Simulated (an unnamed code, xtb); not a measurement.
One start relaxed at several levels (xtb for GFN2-xTB, else the unnamed code in def2-TZVP; the unnamed code runs restricted): Be2Br4, start arrangement: two intended bridges, folded.

```xyz
6

Be    -0.0901    -1.0790    -0.8142
Be     0.7109     0.6189     0.9730
Br    -0.7576    -2.4939    -2.3035
Br     1.3784     2.0339     2.4623
Br     0.2081     1.1969    -1.2304
Br    -1.4496    -0.2768     0.9127
```
Charge 0, spin multiplicity 1.

Bonds are judged by distance (1.2 times the sum of covalent radii, 1.32 for bridging hydrogen, 1.5 where pieces are held stiffly; atoms across a flat four-ring of two O, N, S or halogen bridges, and doubly bridged s-block atoms, are not joined).

| level | first stationary point | lowering from it (kcal/mol) | final structure | point group | Be–Br bonds (Å) | lowest mode (cm⁻¹) | rough cost (core-s, shared machine) |
|---|---|---|---|---|---|---|---|
| GFN2-xTB | very flat minimum (lowest mode 18 cm⁻¹; its symmetry is not resolved) | 0.0 | network as at the start; planar, 6 bonds (2 Be with 3 neighbours, 2 Br with 1 neighbour, 2 Br with 2 neighbours) | D2h | 1.969 to 2.189 | 18 | - |
| B3LYP (VWN5)-D3(BJ) | minimum | 0.0 | network as at the start; planar, 6 bonds (2 Be with 3 neighbours, 2 Br with 1 neighbour, 2 Br with 2 neighbours) | D2h | 1.986 to 2.165 | 20 | 500 |
